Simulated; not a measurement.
The platinum ion Pt57+, 21 electrons, occupied as [Ne] 3s1 3p6 3d4 (not the ground configuration).

Calculated with a radial shooting solver on a logarithmic mesh with Libxc functionals: Dirac Kohn-Sham, RPBE, spin-unpolarised, spherical densities, finite nucleus; open shells fill j = l - 1/2 first; Fermi nuclear charge, rms radius 5.427 fm.

Energy parts (eV):
| part | energy |
|---|---|
| total | -414104.55 |
| kinetic | 483202.63 |
| electron-nucleus | -945250.52 |
| Hartree | 53687.03 |
| exchange-correlation | -5743.69 |

Orbitals (lengths in bohr, moments of r in powers of bohr; <r^-3> diverges for s and p1/2; r(90%) holds 90 % of the orbital's charge):
| orbital | occ. | eigenvalue (eV) | <r^-3> | r(90%) | <1/r> |
|---|---|---|---|---|---|
| 1s1/2 | 2 | -82285.63 | - | 0.0313 | 93.92 |
| 2s1/2 | 2 | -17633.72 | - | 0.111 | 23.19 |
| 2p1/2 | 2 | -17098.93 | - | 0.0976 | 23.12 |
| 2p3/2 | 4 | -15347.89 | 19890 | 0.108 | 18.98 |
| 3s1/2 | 1 | -6691.721 | - | 0.259 | 9.014 |
| 3p1/2 | 2 | -6476.413 | - | 0.249 | 8.929 |
| 3p3/2 | 4 | -6039.239 | 5273 | 0.267 | 7.833 |
| 3d3/2 | 4 | -5721.236 | 936.9 | 0.237 | 7.701 |
| 3d5/2 | 0 | -5621.994 | 783.0 | 0.242 | 7.449 |
| 4s1/2 | 0 | -3462.100 | - | 0.478 | 4.611 |
| 4p1/2 | 0 | -3368.471 | - | 0.473 | 4.561 |
| 4p3/2 | 0 | -3205.002 | 2024 | 0.496 | 4.152 |
| 4d3/2 | 0 | -3071.831 | 366.8 | 0.477 | 4.072 |
| 4d5/2 | 0 | -3033.804 | 302.4 | 0.484 | 3.976 |
| 4f5/2 | 0 | -2908.352 | 90.95 | 0.430 | 3.853 |
| 4f7/2 | 0 | -2894.433 | 87.18 | 0.432 | 3.815 |

The highest occupied level is 3d3/2 at -5721.2 eV. The electron density at the nucleus is 1.938e+06 e/bohr^3.

Time and hardware: the calculation behind this needed 0.11 s on one thread (processor not recorded).
